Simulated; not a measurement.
Species: U84+. Configuration: [He] 2s2 2p4. Method: non-relativistic Kohn-Sham, TPSS, spin-polarised, spherical densities, point nucleus; open shells are filled with parallel spins first (spin-orbit coupling, left out, can overturn this in heavy ions); meta-GGA in the generalised Kohn-Sham scheme; relativity is left out, which matters for an element this heavy; computed with a radial shooting solver on a logarithmic mesh with Libxc functionals.

Unscreened Slater integrals over Kohn-Sham orbitals (eV). They are taken over the spin-up orbitals.

integral,value
"F0(2p,2p)",437.76
"F2(2p,2p)",211.05
"F0(2p,2s)",392.94
"G1(2p,2s)",216.09
"F0(2p,1s)",587.65
"G1(2p,1s)",118.76
"F0(2s,2s)",365.64
"F0(2s,1s)",510.71
"G0(2s,1s)",52.155
"F0(1s,1s)",1555.2

Derived for the open shells (J is the average intra-shell exchange parameter used in DFT+U). 2p: J = F2/5 = 42.21 eV.

Cost: the run behind this took 0.05 s (wall time) on one thread (processor not recorded).
